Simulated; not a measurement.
CH2BNO, SMILES `OC1=NB1`. The species carries charge 0 and has multiplicity 1.

Cartesian coordinates in Å:
```
O -1.053 -1.154 -0.336
C -0.159 -0.253 -0.023
N -0.013 0.995 -0.359
B 0.972 0.460 0.523
H -1.701 -0.748 -0.935
H 1.954 0.700 1.131
```

Question: List the harmonic frequencies (cm⁻¹, unscaled) at PBE0-D4/def2-TZVP. (Estimate.)

Answer: The calculation gave: 442, 442, 648, 795, 813, 898, 1166, 1224, 1491, 1750, 2780, 3708.

Question: Is this a minimum?

Answer: Yes, all 12 modes are real.

Question: Give the ideal-gas thermochemistry at 298.15 K and 1 bar (rigid rotor, harmonic oscillator; point group Cs, symmetry number 1).

Answer: Zero-point energy 96.6 kJ/mol; H(298) − E = 109.0 kJ/mol; entropy 265.4 J/(mol·K), of which translation 158.8, rotation 95.4, vibration 11.1; G(298) − E = 29.9 kJ/mol.

Question: And at 400, 500, 600, 800 and 1000 K?

Answer: 
```
T (K)  H − E (kJ/mol)  S (J/mol/K)  G − E (kJ/mol)
  400           115.6        284.3             1.9
  500           123.1        301.1           -27.4
  600           131.6        316.5           -58.3
  800           150.4        343.4          -124.4
 1000           171.0        366.4          -195.4
```

Question: Rotational constants (cm⁻¹)?

Answer: 1.149, 0.253, 0.2073.

Wall-clock times of runs on this molecule (6 atoms): PBE0-D4/def2-TZVP relaxation, 13 s; PBE0-D4/def2-TZVP vibrational analysis, 36 s. They ran on 2 threads of Arm Neoverse V2. The hosts were shared with other jobs. The program was a development build.
